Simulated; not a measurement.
Pu, 94 electrons, occupied as [Hg] 5f6 6p5.5 7s2 6f0.5 (fractional occupations, a model configuration).

Calculated with a radial shooting solver on a logarithmic mesh with Libxc functionals: Dirac Kohn-Sham, PBEsol, spin-unpolarised, spherical densities, point nucleus; open shells are shared between the two j in proportion to 2j + 1.

Energy parts (hartree):
| part | energy |
|---|---|
| total | -29684.3549 |
| kinetic | 36886.2340 |
| electron-nucleus | -77107.8960 |
| Hartree | 11028.3830 |
| exchange-correlation | -491.0760 |

Orbitals (lengths in bohr, moments of r in powers of bohr):
orbital      occ.  eigenvalue (hartree)       <r^4>
1s1/2           2             -4485.938   1.741e-07
2s1/2           2             -844.7095  0.00002337
2p1/2           2             -814.8723  0.00001330
2p3/2           4             -658.2134  0.00002607
3s1/2           2             -214.7479   0.0008312
3p1/2           2             -201.2312   0.0007029
3p3/2           4             -164.9282    0.001147
3d3/2           4             -143.7929   0.0007215
3d5/2           6             -136.5207   0.0008289
4s1/2           2             -55.45136     0.01669
4p1/2           2             -49.33384     0.01692
4p3/2           4             -39.76260     0.02634
4d3/2           4             -30.10287     0.02729
4d5/2           6             -28.35610     0.03079
4f5/2           6             -15.64267     0.03161
4f7/2           8             -15.17893     0.03350
5s1/2           2             -12.48967      0.2934
5p1/2           2             -10.07774      0.3498
5p3/2           4              -7.74893      0.5512
5d3/2           4              -4.23499      0.9187
5d5/2           6              -3.88935       1.053
6s1/2           2              -1.94682       7.223
6p1/2     1.83333              -1.24997       11.95
6p3/2     3.66667              -0.87982       22.07
5f5/2     2.57143              -0.24053       13.82
7s1/2           2              -0.23447       395.6
5f7/2     3.42857              -0.20229       17.23
6f5/2    0.214286              -0.01018      753500
6f7/2    0.285714              -0.01018      753600

The highest occupied level is 6f7/2 at -0.277 eV. Summed over all electrons, <r^2> = 474.9 bohr^2, which gives a Langevin (diamagnetic) susceptibility term of -376 x 10^-6 cm^3/mol. The density falls to 0.001 e/bohr^3 at r = 5.05 bohr.

Time and hardware: the calculation behind this took 0.64 s (wall time) on one thread (processor not recorded).
